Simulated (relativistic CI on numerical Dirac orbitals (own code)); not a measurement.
## Level scheme of Ts XVI

Computed by Dirac-Coulomb-Breit CI, orbitals from a KLI potential per configuration, QED by a radiative potential, unscaled Slater integrals (own radial code, finite nucleus).

CI space (outside the closed core [Xe] 4f14 5d10 5f14 6s2): 6p6.6d2, 6p6.6d.7s, 6p6.6d.6f, 6p6.7s2, 6p5.6d3, 6p6.5g2, 6p6.6f2, 6p6.6d.7p, 6p6.7s.7p, 6p6.6d.5g, 6p6.5g.7s, 6p6.6f.7s, 6p6.6d.6g, 6p5.6d2.6f, 6p6.7p2. Double excitations out of closed p, d and f shells are left out; levels of such configurations are missing from the list, as are those of other unlisted configurations, and high levels can miss mixing partners. These lack a partner that the ground configuration has and come out too high: 6p5.6d2.6f.

The lowest level is 6p6.6d2 3F_2, with 75 % of that term; Hund's rules for 6p6.6d2 give 3F with J = 2, in agreement.

```csv
No.,Configuration,Term,J,E (eV),%,Next component (%),Lifetime (s)
1,6p6.6d2,3F,2,0.0000,75,22 1D,
2,6p6.6d2,3P,0,3.4105,73,27 1S,4.55e-01
3,6p6.6d2,3F,3,8.0643,99,1 6p5.6d2.6f 3F,1.91e-04
4,6p6.6d2,3P,2,9.6518,48,32 1D,3.68e-04
5,6p6.6d2,1G,4,10.1797,65,34 3F,2.05e-02
6,6p6.6d2,3P,1,10.2519,99,1 6p5.6d2.6f 3P,3.84e-04
7,6p6.6d2,3F,4,17.4577,66,34 1G,1.37e-04
8,6p6.6d2,3P,2,18.5864,48,45 1D,1.28e-04
9,6p6.6d2,1S,0,22.5676,73,27 3P,6.87e-05
10,6p6.6d.7s,3D,1,38.4085,100,,3.80e-06
11,6p6.6d.7s,3D,2,39.1066,71,29 1D,3.07e-06
12,6p6.6d.7s,3D,3,47.0684,100,,2.98e-06
13,6p6.6d.7s,1D,2,48.5378,70,29 3D,2.45e-06
14,6p6.6d.7p,3F°,2,57.8680,73,20 1D°,2.55e-11
15,6p6.6d.7p,3D°,1,59.0483,51,29 1P°,1.42e-11
16,6p5.6d3(2D),3D°,2,63.7986,26,22 5F°,4.56e-10
17,6p5.6d3(4F),5D°,1,64.5209,33,20 5F°,2.24e-10
18,6p5.6d3(4F),5D°,0,65.1935,60,36 3P°,4.50e-09
19,6p5.6d3(2D),3F°,3,66.0298,24,16 3G°,8.37e-10
20,6p6.6d.7p,3P°,2,67.1919,43,36 3D°,1.53e-11
21,6p6.6d.7p,3F°,3,67.3613,44,29 1F°,1.64e-11
22,6p5.6d3(4F),5F°,3,70.2415,35,29 5D°,1.24e-09
23,6p5.6d3(4P),5S°,2,71.1580,33,20 3P°,3.97e-10
24,6p5.6d3(4F),5F°,4,71.3799,30,30 5G°,1.56e-09
25,6p5.6d3(2G),3F°,2,72.0931,41,34 5D°,2.60e-10
26,6p5.6d3(4F),5D°,1,72.5238,40,37 3D°,2.78e-10
27,6p5.6d3(2F),3G°,5,72.9126,28,28 3H°,1.31e-09
28,6p5.6d3(2H),3G°,3,72.9830,44,27 3F°,2.60e-10
29,6p5.6d3(2G),3F°,4,73.0035,31,17 1G°,2.69e-09
30,6p5.6d3(4P),3P°,0,73.2304,45,29 5D°,7.31e-10
```

Energies count from the lowest computed level; ° marks odd parity; lifetimes are radiative, by E1, M1, E2, M2, E3 decay to levels of this space only. Percentages are summed over parent terms; the parents shown are those of the largest component, closed shells are left out there.

The mean weight of the leading LS term, summed over parents, in these 30 levels is 56 %, and that of the leading jj configuration (from the same eigenvectors) 95 %, so jj coupling describes them better and the LS labels are nominal.

At this charge energies of transitions that change n are usually good to better than 1 %, and those within a shell (Δn = 0) to a few per cent. Terms inside the open d or f shell come out 10 to 20 % too wide with unscaled integrals. Levels and lines within the n = 5 or 6 shells can be off by up to 10 % or somewhat more, and those that change n by about 2 %, since core polarisation is missing.

LS names give the leading component of a level, which can be under half, so a name can repeat, a term be missing and a line seem to break the LS rules.

Cost: the run behind this took 3 s of wall time on one thread of Intel Xeon Platinum 8375C (Ice Lake). The host was shared with other jobs.
